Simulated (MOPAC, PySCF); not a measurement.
C$_{8}$H$_{8}$, SMILES `C=Cc1ccccc1` (C–C–C–C torsion 0°), neutral singlet in the gas phase. 

Cartesian coordinates (Å):
SMILES: C=Cc1ccccc1
```xyz
16

C      2.7575    -0.8263     0.1049
C      1.8980     0.1227    -0.2930
C      0.4359     0.1337    -0.1231
C     -0.2690    -0.9079     0.5115
C     -1.6533    -0.8531     0.6490
C     -2.3721     0.2429     0.1570
C     -1.6891     1.2838    -0.4747
C     -0.3011     1.2276    -0.6119
H      3.8262    -0.7218    -0.0788
H      2.4356    -1.7317     0.6218
H      2.3043     1.0002    -0.8054
H      0.2721    -1.7695     0.9013
H     -2.1787    -1.6712     1.1440
H     -3.4565     0.2827     0.2665
H     -2.2376     2.1435    -0.8626
H      0.2276     2.0444    -1.1067
```
Charge 0, spin multiplicity 1.

All levels are single points at this geometry (B3LYP-D3(BJ)/def2-SVPD); Pople sets use spherical d functions. Orbital energies aren't observables, and empty levels follow the basis.

HF/6-31G* in PySCF gives gap (eV) = 11.01.

### Question
Estimate the gap (eV) from each of these levels: PBE-D3(BJ)/def2-TZVPD in PySCF; TPSSh-D3(BJ)/def2-TZVPD in PySCF; B3LYP/3-21G in PySCF; B3LYP/6-31G* in PySCF; M06-2X/6-31G* in PySCF; PBE/6-31G* in PySCF; HF/STO-3G in PySCF; PM6 in MOPAC.

### Answer

```json
[
 {"level": "PBE-D3(BJ)/def2-TZVPD in PySCF", "gap (eV)": "3.64"},
 {"level": "TPSSh-D3(BJ)/def2-TZVPD in PySCF", "gap (eV)": "4.46"},
 {"level": "B3LYP/3-21G in PySCF", "gap (eV)": "5.32"},
 {"level": "B3LYP/6-31G* in PySCF", "gap (eV)": "5.18"},
 {"level": "M06-2X/6-31G* in PySCF", "gap (eV)": "7.44"},
 {"level": "PBE/6-31G* in PySCF", "gap (eV)": "3.75"},
 {"level": "HF/STO-3G in PySCF", "gap (eV)": "12.67"},
 {"level": "PM6 in MOPAC", "gap (eV)": "8.96"}
]
```
